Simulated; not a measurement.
Input (RI-MP2/def2-QZVPP):
A basis named .json is the Basis Set Exchange file of that set.

Input:
```yaml
crystal:
  periodic: [false, false, false]
  atoms:
    - {symbol: B, position_ang: [-0.00000000, -0.00000000, -2.21817101]}
    - {symbol: I, position_ang: [0.00000000, 0.00000000, 0.20926142]}
basis:
  gaussian:
    orbitals: def2-QZVPP.json
    fitting: {mean_field: def2-universal-jkfit, correlation: def2-QZVPP-RIFIT.json}
total_charge: -1
magnetization: {spin_polarized: true, initial_magnetization: 1}
correlation: {method: mp2, electrons: outside_noble_gas}
```

Output:

```
Functional definition: HF
integrals: 0.06 GiB planned
293 factors; integrals over basis functions are off by at most 9.5e-1 eV
417 factors; integrals over basis functions are off by at most 9.0e-1 eV
mean field: 0.26 GiB planned
mean field evaluation 1: about -8741.4639 eV, gradient 9.8e0 eV
mean field evaluation 2: about -8742.3073 eV, gradient 6.4e0 eV
mean field evaluation 4: about -8742.6230 eV, gradient 1.3e0 eV
mean field evaluation 8: about -8742.6915 eV, gradient 1.9e-6 eV
mean field evaluation 16: about -8741.4639 eV, gradient 9.8e0 eV
mean field evaluation 32: about -8742.6915 eV, gradient 1.6e-6 eV
mean field -8742.69154836 eV, -321.2879883931 hartree, gradient 1.5e-6 eV, S^2 0.774961; 7 other end points of the search recorded, 0 dependent functions left out
10 core orbitals not correlated
reference -8742.69154836 eV, -321.2879883931 hartree; 6, 5 occupied and 123, 124 virtual orbitals, 417 factors
second order -6.40842383 eV of doubles, -0.00000000 eV of singles
Total energy: -8749.09997219 eV, -321.5234936250 hartree
```
